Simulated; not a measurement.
Reactions of `CS[CH2][ZnH]`.

Gas-phase electronic energies from the program, PBE0-D4/def2-TZVP geometries. CCSD(T)/CBS adds triple-zeta CCSD(T) − MP2 to the extrapolated MP2 energy (def2 sets, frozen cores). This one scheme is used for every species. Functionals use def2-TZVPP. For Br outer-core shells are correlated without core-valence functions, which leaves a few kJ/mol of doubt a bond. Scalar relativity is left out up to krypton. One conformer a species, not always the lowest.

```json
{"reaction": "`CS[CH2][ZnH]` + `OCF` → `FC[O][ZnH]` + `CSC`", "r2SCAN-D4 (kJ/mol)": "-86", "ωB97X-V (kJ/mol)": "-88", "B2PLYP (kJ/mol)": "-89", "MP2/CBS(def2) (kJ/mol)": "-81"}
{"reaction": "`CS[CH2][ZnH]` + HBr → `[ZnH][Br]` + `CSC`", "r2SCAN-D4 (kJ/mol)": "-177", "ωB97X-V (kJ/mol)": "-182", "B2PLYP (kJ/mol)": "-181", "MP2/CBS(def2) (kJ/mol)": "-178"}
{"reaction": "`CS[CH2][ZnH]` + HCl → `Cl[CH2][ZnH]` + CH₃SH", "r2SCAN-D4 (kJ/mol)": "25", "ωB97X-V (kJ/mol)": "20", "B2PLYP (kJ/mol)": "20", "MP2/CBS(def2) (kJ/mol)": "31"}
{"reaction": "`CS[CH2][ZnH]` + `[SiH3]N[SiH2]Cl` → `CN([SiH3])[SiH2]Cl` + `S[CH2][ZnH]`", "r2SCAN-D4 (kJ/mol)": "39", "ωB97X-V (kJ/mol)": "35", "B2PLYP (kJ/mol)": "37", "MP2/CBS(def2) (kJ/mol)": "41"}
{"reaction": "`CS[CH2][ZnH]` + CH₃NH₂ → `CNCSC` + `[ZnH2]`", "r2SCAN-D4 (kJ/mol)": "39", "ωB97X-V (kJ/mol)": "34", "B2PLYP (kJ/mol)": "40", "MP2/CBS(def2) (kJ/mol)": "51"}
```

(1) Give the CCSD(T)/CBS values in the same order. (An estimate is asked.)

Largest T1 diagnostic: 0.016, for `[ZnH2]`.

Answers

(1) Computed: -84, -179, 25, 37, 45 kJ/mol.

Wall times of runs on species here (2 to 14 atoms): PBE0-D4/def2-TZVPP single point (15 runs), 0.2 to 5.5 s each; wB97X-V/def2-TZVPP single point (15 runs), 0.6 to 14 s each; CCSD(T)/def2-TZVPP single point (9 runs), 0.25 s to 5.2 min each; PBE0-D4/def2-TZVP vibrational analysis (12 runs), 1.5 s to 1.9 min each. They ran on 2 to 4 threads of various AMD EPYC, Arm Neoverse and Intel Xeon processors (where recorded). Some hosts were shared, and the program was a development build.
